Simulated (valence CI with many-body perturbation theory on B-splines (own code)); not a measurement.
# Mt78+: calculated level list

Calculated by valence CI with perturbative core correlation (CI+MBPT): three valence electrons over a frozen Dirac-Fock core [Ar] 3d10, radial functions for each j: 11 s, 11 p, 9 d, 7 f, 5 g, 2 h, 1 i, with the one-electron correlation potential Σ1 (screened to all orders), the two-electron term Σ2, the three-electron term Σ3, Breit, model QED; selected single and double excitations, second order for the rest (own B-spline code, finite nucleus).

The last digits are not significant, and no measured levels were compared; by estimate large intervals hold to a few tenths of a per cent, small ones and those within an open d or f shell to about a per cent.

Levels 46 to 71 of 71, with energies above the lowest level, (4s^2 4p1/2) J=1/2. "Leading %" is the weight of the configuration and term that name the level; weights of strongly mixed levels are sums over their largest components and can fall short. In the jj column 3d3/2^4 stands for four electrons in 3d with j = 3/2.

```csv
No.,Configuration,Term,J,E (eV),Leading %,Leading jj,g
46,4s.4p.4d,4F°,9/2,2246.8,100,4s 4p3/2 4d5/2 (100 %),1.320
47,4s.4p.4d,2D°,5/2,2266.0,45,4s 4p3/2 4d5/2 (99 %),1.349
48,4s.4p.4d,2F°,7/2,2274.2,50,4s 4p3/2 4d5/2 (99 %),1.248
49,4s.4p.4d,2D°,3/2,2276.9,45,4s 4p3/2 4d5/2 (98 %),1.123
50,4s.4p.4d,2F°,7/2,2287.5,64,4s 4p3/2 4d5/2 (100 %),1.218
51,4s.4p.4d,2P°,1/2,2295.5,83,4s 4p3/2 4d5/2 (98 %),0.745
52,4s.4p.4d,2P°,3/2,2302.0,72,4s 4p3/2 4d5/2 (99 %),1.304
53,4s.4p.4d,2D°,5/2,2307.1,60,4s 4p3/2 4d5/2 (98 %),1.113
54,4p2.4d,2F,5/2,2310.9,48,4p1/2 4p3/2 4d3/2 (97 %),0.951
55,4p2.4d,4F,3/2,2315.2,42,4p1/2 4p3/2 4d3/2 (99 %),0.891
56,4p2.4d,4D,1/2,2315.8,80,4p1/2 4p3/2 4d3/2 (100 %),0.170
57,4p2.4d,2G,7/2,2322.6,56,4p1/2 4p3/2 4d3/2 (99 %),1.005
58,4p2.4d,2D,3/2,2344.8,41,4p1/2 4p3/2 4d3/2 (96 %),1.153
59,4p2.4d,2D,5/2,2346.2,37,4p1/2 4p3/2 4d3/2 (96 %),1.131
60,4p2.4d,2P,1/2,2347.7,38,4p1/2 4p3/2 4d3/2 (95 %),1.683
61,4s.4d2,4F,3/2,2407.9,72,4s 4d3/2^2 (97 %),0.527
62,4s.4d2,4F,5/2,2419.9,37,4s 4d3/2^2 (93 %),1.044
63,4s.4d2,4P,1/2,2431.5,48,4s 4d3/2^2 (95 %),2.104
64,4p2.4d,4D,7/2,2465.3,49,4p1/2 4p3/2 4d5/2 (99 %),1.301
65,4p2.4d,2G,9/2,2470.5,63,4p1/2 4p3/2 4d5/2 (94 %),1.170
66,4p2.4d,2P,3/2,2476.5,50,4p1/2 4p3/2 4d5/2 (98 %),1.319
67,4p2.4d,2D,5/2,2478.7,39,4p1/2 4p3/2 4d5/2 (96 %),1.098
68,4p2.4d,4P,5/2,2493.6,45,4p1/2 4p3/2 4d5/2 (97 %),1.289
69,4p2.4d,2F,7/2,2494.4,64,4p1/2 4p3/2 4d5/2 (93 %),1.130
70,4p2.4d,2D,3/2,2501.0,59,4p1/2 4p3/2 4d5/2 (96 %),0.928
71,4p2.4d,2P,1/2,2501.3,52,4p1/2 4p3/2 4d5/2 (95 %),1.216
```

Run time: the run behind this took 2 min (wall time) on one thread of Arm Neoverse V1. The host was shared, so the time is rough.
